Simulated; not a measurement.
Fractional charge and spin in the 6p shell of mendelevium: the spin-up occupation runs from 2 to 3 and the spin-down occupation from 2 to 3; the fullest corner is Md2+, [Hg] 5f(up 6.5, down 6.5) 6p(up 3, down 3). Calculated with a radial shooting solver on a logarithmic mesh with Libxc functionals: scalar-relativistic Kohn-Sham, LDA (Slater exchange, Perdew-Wang correlation), spin-polarised, spherical densities, point nucleus. Energy (eV) above the fullest corner. The planes named below are the two flat planes that join the four corners, with an edge along up + down = one added electron.

down \ up        2     2.5       3
2          106.915  75.156  46.699
2.5         75.156  46.859  21.783
3           46.699  21.783   0.000

Corners above the fullest one (they belong to Md3+ and the next ion): (up 3, down 2) 46.699 eV, (up 2, down 3) 46.699 eV, (up 2, down 2) 106.92 eV. With half an added electron in each spin the energy lies 0.160 eV from the planes, and with half an added electron in spin up alone -1.651 eV. The planes are only a guide here: the flat-plane condition holds for ground states with one frontier orbital, while this shell lies below other occupied shells, so the corners above the fullest one are inner-hole states and not the ground states of those ions.

Cost: 6 timed runs behind this needed 0.48 to 0.5 s of wall time each (median 0.49 s), on one thread (processor not recorded).
